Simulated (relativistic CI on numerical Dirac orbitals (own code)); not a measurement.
**One change at a time: Lv107+**

Base calculation: Dirac-Coulomb-Breit CI, orbitals from a KLI potential per configuration, model QED (radiative potential, 1s self-energy scaled to tabulated hydrogen-like ionisation energies up to Z = 110 and extrapolated), unscaled Slater integrals.

CI space (outside the closed core 1s2): 2s2 2p5, 2s 2p6, 2s2 2p4 3s, 2s2 2p4 3p, 2s2 2p4 3d, 2p6 3s, 2s 2p5 3s, 2p6 3p, 2s2 2p4 4s, 2s2 2p4 4p, 2s2 2p3 3s2, 2p6 3d, 2s 2p5 3p, 2s2 2p4 4d, 2s2 2p4 4f, 2s2 2p3 3s 3p. Levels of other configurations are missing.

Variants: (1) P86 correlation estimate; (2) Breit term removed; (3) QED terms removed. Shifts of the energy above 2s2 2p5 2P°_3/2, in eV, for the lowest level and the first level of each name with at least 55 % of one term (blank where a level changes its place among those of its configuration and J or its character, or is not in the variant):

| Level | Base | Δ(1) | Δ(2) | Δ(3) |
| --- | --- | --- | --- | --- |
| 2s2 2p5 2P°_3/2 | 0.0 | 0.0 | 0.0 | 0.0 |
| 2s2 2p5 2P°_1/2 | 13541.0 | 0.0 | +148.1 | +16.3 |
| 2s 2p6 2S_1/2 | 14404.7 | -0.1 | +36.4 | +88.7 |
| 2s2 2p4 3s 4P_5/2 | 19443.0 | +1.1 | +64.1 | -4.4 |
| 2s2 2p4 3s 2P_3/2 | 19466.5 | +1.1 | +62.1 | -4.4 |
| 2s2 2p4 3s 2S_1/2 | 19578.6 | +1.1 | +26.1 | -4.3 |
| 2s2 2p4 3p 2P°_1/2 | 19823.0 | +1.1 | -4.3 | +16.4 |
| 2s2 2p4 3p 4D°_7/2 | 23583.0 | +1.1 | +76.3 | +18.2 |
| 2s2 2p4 3d 2D_3/2 | 23969.9 | +1.1 | +37.9 | +26.1 |
| 2s2 2p4 3d 4F_9/2 | 24526.2 | +1.1 | +92.9 | +25.0 |
| 2s2 2p4 3d 2P_1/2 | 24555.5 | +1.1 | +81.6 | +25.0 |
| 2s2 2p4 4s 4P_5/2 | 30310.2 | +1.5 | +82.3 | +13.8 |
| 2s2 2p4 4s 2P_3/2 | 30317.8 | +1.5 | +81.3 | +13.8 |
| 2s2 2p4 4s 2S_1/2 | 30441.2 | +1.5 | +44.0 | +13.8 |

At this charge energies of transitions that change n are usually good to better than 1 %, and those within a shell (Δn = 0) to a few per cent.

Ionisation energy from the two ground configurations alone: base 42582.9 eV; Breit term removed 42681.5 eV; QED terms removed 42611 eV.

LS names give the leading component of a level, which can be under half, so a name can repeat, a term be missing and a line seem to break the LS rules.

Timing: 4 timed runs behind this needed 0.42 to 1.1 s of wall time each, on one thread (processor not recorded).
